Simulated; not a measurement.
A set of 12 reactions (group exchange), with CCSD(T)/CBS values in kJ/mol:

```tsv
reaction	ΔE
`CC(=N)O` + CH₄ → `CC(C)=N` + H₂O	20.5
`N[CH2][InH2]` + `[NH2][SnH3]` → `N[CH2][SnH2][NH2]` + `[InH3]`	-8.5
`CC(C)NB(F)Cl` + `C[SiH3]` → `C[SiH2]B(F)Cl` + `CC(C)N`	146.7
`C=C=CCC` + `C1=C[SiH2]1` → `CCC1=C[SiH2]1` + `C=C=C`	-13.3
`BC[SiH]1CC1` + `C[SiH3]` → `[SiH3]C[SiH]1CC1` + `BC`	13.8
`C[SiH](O)Br` + `C/C(Cl)=C/F` → `O[SiH](Cl)Br` + `CC(C)=CF`	-124.9
`N[SiH2]C=O` + `[SiH3][SiH3]` → `O=C[SiH2][SiH2][SiH3]` + NH₃	37.1
`O[SiH2]C1=NC1` + `C#[C][GeH2][OH]` → `O[SiH2]C#[C][GeH2][OH]` + `C1=NC1`	-23.1
`BC1BOCO1` + `[SiH3][SiH2]Cl` → `B[SiH]([SiH3])Cl` + `B1COCO1`	33.5
`N[SiH2]P` + `C#CCS` → `C#C[SiH2]P` + `NCS`	52.6
`F[SiH2]C[TeH]` + `CCC` → `CC(C)[TeH]` + `C[SiH2]F`	-5.3
`[BH2][SnH2][SiH2][SiH3]` + `N=C(O)O` → `[BH2][SnH2][OH]` + `N=C(O)[SiH2][SiH3]`	3.1
```

Isolated molecules relaxed with PBE0-D4/def2-TZVP; ΔE leaves out vibrations. CCSD(T)/CBS adds triple-zeta CCSD(T) − MP2 to the extrapolated MP2 energy (def2 sets, frozen cores). This one scheme is used for every species. DFT in def2-TZVPP. Elements past krypton have def2 core potentials. For Br, Ge, In, Sn, Te outer-core shells are correlated without core-valence functions, which leaves a few kJ/mol of doubt a bond. Scalar relativity is left out up to krypton. Each species was taken in one conformer, which may not be the lowest.

Task: Give the mean, mean absolute and largest difference (level minus CCSD(T)/CBS, kJ/mol) for: r2SCAN-D4, PBE0-D4, ωB97X-V, ωB97M-V, PBE, r2SCAN, PBE0, MP2/def2-TZVPP, CCSD/def2-TZVPP, CCSD(T)/def2-TZVPP, HF/def2-QZVPP, SCS-MP2/def2-QZVPP, HF/CBS(def2), MP2/CBS(def2). (An estimate is asked.)

Result: The calculation gave: 
```json
{"level": "r2SCAN-D4", "mean": "3.4", "mean absolute": "4.7", "largest": "19.5"}
{"level": "PBE0-D4", "mean": "2.5", "mean absolute": "5.9", "largest": "25.2"}
{"level": "ωB97X-V", "mean": "2.3", "mean absolute": "2.9", "largest": "14.1"}
{"level": "ωB97M-V", "mean": "3.4", "mean absolute": "3.7", "largest": "12.1"}
{"level": "PBE", "mean": "2.5", "mean absolute": "7.7", "largest": "18.0"}
{"level": "r2SCAN", "mean": "3.6", "mean absolute": "4.6", "largest": "20.2"}
{"level": "PBE0", "mean": "3.4", "mean absolute": "5.8", "largest": "23.9"}
{"level": "MP2/def2-TZVPP", "mean": "2.1", "mean absolute": "3.3", "largest": "8.6"}
{"level": "CCSD/def2-TZVPP", "mean": "1.4", "mean absolute": "2.4", "largest": "6.4"}
{"level": "CCSD(T)/def2-TZVPP", "mean": "1.0", "mean absolute": "1.5", "largest": "5.3"}
{"level": "HF/def2-QZVPP", "mean": "3.9", "mean absolute": "9.2", "largest": "28.7"}
{"level": "SCS-MP2/def2-QZVPP", "mean": "1.0", "mean absolute": "3.3", "largest": "10.8"}
{"level": "HF/CBS(def2)", "mean": "3.9", "mean absolute": "9.2", "largest": "28.9"}
{"level": "MP2/CBS(def2)", "mean": "1.1", "mean absolute": "2.8", "largest": "6.3"}
```

The largest T1 diagnostic in the set is 0.016, for `O=C[SiH2][SiH2][SiH3]` (customary mark 0.02).

CCSD(T)/CBS is a level of theory with its own doubt, and the functionals carry their triple-zeta basis error, so these figures describe this set and don't rank the functionals.

Wall times of runs on species here (3 to 15 atoms): PBE0-D4/def2-TZVPP single point (47 runs), 0.2 to 7 s each on 2 to 4 threads, plus one NVIDIA H100 GPU for 2 of the runs; wB97X-V/def2-TZVPP single point (47 runs), 0.5 to 17 s each on 2 to 4 threads, plus one NVIDIA H100 GPU for 2 of the runs; wB97M-V/def2-TZVPP single point (47 runs), 0.55 to 23 s each on 2 to 4 threads, plus one NVIDIA H100 GPU for 2 of the runs; CCSD(T)/def2-QZVPP single point (8 runs), 1.4 s to 1.9 min each on 2 to 4 threads, plus one NVIDIA H100 GPU for 3 of the runs; PBE0-D4/def2-TZVP relaxation (47 runs), 0.8 s to 2.3 min each on 2 to 4 threads, plus one NVIDIA H100 GPU for 3 of the runs; PBE0-D4/def2-TZVP vibrational analysis (35 runs), 0.8 s to 4.8 min each on 2 to 4 threads. They ran on various AMD EPYC, Arm Neoverse and Intel Xeon processors (where recorded). Some hosts and some GPUs were shared, so the times are rough. The program was a development build.
